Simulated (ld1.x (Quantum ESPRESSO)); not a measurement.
# Pseudopotential generation for antimony: TM, LDA (PZ), non-relativistic.

```json
{
  "Element": "antimony (Sb)",
  "Generator": "ld1.x (Quantum ESPRESSO) 7.5",
  "Type": "norm-conserving Troullier–Martins (Kleinman–Bylander form)",
  "Functional": "LDA (PZ)",
  "Relativity": "non-relativistic",
  "Frozen core": "[Kr] 4d10",
  "Valence charge": "5",
  "Reference configuration": "5s1.75 5p3.25",
  "Partial waves": "5s (bound): rc 1.95 bohr; 5p (bound): rc 2.10 bohr",
  "Local potential": "all-electron potential smoothed inside 1.95 bohr (lloc = -1)",
  "Core correction": "Bessel-smoothed model core, default radius (core density twice the valence density)"
}
```

All-electron outer shells of the reference configuration (LDA (PZ), non-relativistic, ld1.x):

```
shell  level (eV)  outermost node (bohr)  outermost maximum (bohr)
   4p      -99.53                   0.40                      0.77
   4d      -35.60                   0.38                      0.84
   5s      -12.30                   0.98                      1.95
   5p       -5.19                   1.06                      2.35
```

**Question.** Estimate the cutoffs (Ry, on a coarse ladder) from which the occupation-weighted sum of valence levels, in a spherical-Bessel basis at the reference potential, stays within 10 and 1 mRy of its value at 400 Ry.

**Answer.** 15 Ry and 35 Ry.

**Question.** Does the potential have ghost states?

**Answer.** Ghost states, extra bound levels that the all-electron valence spectrum of the same l lacks: s at -6.8 eV, d at -1.29 eV. A true bound ghost makes a file unfit for plane-wave use.

**Question.** Which valence shell sets the plane-wave cutoff?

**Answer.** 5s: its level needs 30 Ry to come within 1 mRy, against 15 Ry for 5p.

Its largest configuration-test error is +19 meV (5s2 5p1). 1 of 9 tests not solved or not reliable. Not counted: 5s1 5p0 (solver errors, printed error -6.3 eV).

Time and hardware: the run behind this took 3.6 s on one thread (processor not recorded).
